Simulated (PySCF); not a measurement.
Method used: PySCF 2.14.0, delta-SCF UKS SCAN, pcX-2 on the ionised atom, pcseg-1 elsewhere, spin-free X2C. Geometries: GFN2-xTB; isolated species, one conformer each. Values against the vacuum level.

Task: Rank by computed C 1s binding energy, lowest first.
A. C3 in `[CH2:1]=[CH:2]/[CH:3]=[N:4]/[SiH2:5][NH2:6]`
B. C3 in `[H]/[N:1]=[CH:2]/[C@@H:3]1[CH2:4][SiH2:5][NH:6]1`
C. C4 in `[NH2:1][SiH:2]([NH2:3])[C:4]1=[CH:5][CH2:6]1`
D. C1 in `[CH2:1]=[CH:2]/[CH:3]=[N:4]\[SiH2:5][NH2:6]`

Result: C (289.90 eV), D (290.49 eV), B (291.47 eV), A (291.88 eV).

From the lowest up, the atoms are bonded to: C (double bond), C and Si (289.90); C (double bond) and 2 H (290.49); N, 2 C and H (291.47); N (double bond), C and H (291.88).

Task: Rank by computed N 1s binding energy, lowest first.
A. N6 in `[H]/[N:1]=[CH:2]/[C@@H:3]1[CH2:4][SiH2:5][NH:6]1`
B. N6 in `[CH2:1]=[CH:2]/[CH:3]=[N:4]\[SiH2:5][NH2:6]`
C. N4 in `[CH2:1]=[CH:2]/[CH:3]=[N:4]/[SiH2:5][NH2:6]`

Result: C (403.51 eV), A (403.83 eV), B (404.27 eV).

The highest is bonded to 2 H and Si, the lowest to C (double bond) and Si; the range is 0.76 eV.

1 of these hole states is spin-contaminated (⟨S²⟩ 0.93, against 0.75; counted from 0.85) and less certain.

Cost: 4 timed runs behind this (inputs of 14 atoms) needed 2.4 to 2.6 min of wall time each, on one thread of Arm Neoverse N1. The hosts were shared with other jobs.
